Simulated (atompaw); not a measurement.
# Am: PAW (atompaw) pseudisation with PBE, scalar-relativistic reference atom.

- Element: americium (Am)
- Generator: atompaw 4.2.0.5
- Type: PAW
- Functional: PBE
- Relativity: scalar-relativistic
- Frozen core: [Xe] 4f14
- Valence charge: 27
- Reference configuration: 5d10 5f7 6s2 6p6 6d0 7s1 7p0 (charge +1)
- Partial waves: 6s (bound); 7s (bound); 6p (bound); 7p (bound, empty); 5d (bound); 6d (bound, empty); 5f (bound); 5f channel at 0.3 Ry
- Local potential: troulliermartins scheme with l = 4 at -0.5 Ry, radius 1.80 bohr
- Core correction: smooth core density matched at 2.10 bohr
- Augmentation charge: besselshape compensation charge, radius 2.30 bohr; PAW radius 2.50 bohr; waves and projectors: bloechl

All-electron outer shells of the reference configuration (PBE, scalar-relativistic, ld1.x):

```json
{"shell": "5s", "level (eV)": "-359.41", "outermost node (bohr)": "0.35", "outermost maximum (bohr)": "0.60"}
{"shell": "5p", "level (eV)": "-239.00", "outermost node (bohr)": "0.39", "outermost maximum (bohr)": "0.67"}
{"shell": "5d", "level (eV)": "-117.42", "outermost node (bohr)": "0.41", "outermost maximum (bohr)": "0.75"}
{"shell": "6s", "level (eV)": "-57.16", "outermost node (bohr)": "0.73", "outermost maximum (bohr)": "1.26"}
{"shell": "6p", "level (eV)": "-29.20", "outermost node (bohr)": "0.83", "outermost maximum (bohr)": "1.52"}
{"shell": "7s", "level (eV)": "-9.03", "outermost node (bohr)": "1.65", "outermost maximum (bohr)": "3.27"}
{"shell": "5f", "level (eV)": "-8.81", "outermost node (bohr)": "0.41", "outermost maximum (bohr)": "0.96"}
{"shell": "6d", "level (eV)": "-6.73", "outermost node (bohr)": "1.01", "outermost maximum (bohr)": "2.33"}
{"shell": "7p", "level (eV)": "-5.08", "outermost node (bohr)": "2.11", "outermost maximum (bohr)": "4.46"}
```

Results:

```
Cutoffs needed                                           : 90 Ry and 120 Ry (the cutoffs (Ry, on a coarse ladder) from which the occupation-weighted sum of valence levels, in a spherical-Bessel basis at the reference potential, stays within 10 and 1 mRy of its value at 400 Ry)
Ghost test                                               : ghost states, extra bound levels that the all-electron valence spectrum of the same l lacks: s at -73.8 eV, p at -0.45 eV; a true bound ghost makes a file unfit for plane-wave use (spherical-Bessel basis up to 400 Ry, 20 bohr box)
Lowest eigenvalue of the overlap operator                : 0.05 (s channel)
Overlap eigenvalues printed by atompaw (projector basis) : 0.00382, 0.0388, 0.511, 0.953, 1.36, 3.49, 3.78, 6.17
Warning                                                  : the pseudo core plus compensation charge is negative at some radii, so no UPF file was written
Share of each valence orbital outside the PAW sphere     : 6s 2 %, 7s 86 %, 6p 10 %, 7p 96 %, 5d 0 %, 6d 62 %, 5f 6 %
```

Generation and tests took about 11 s on one core of a shared server CPU.
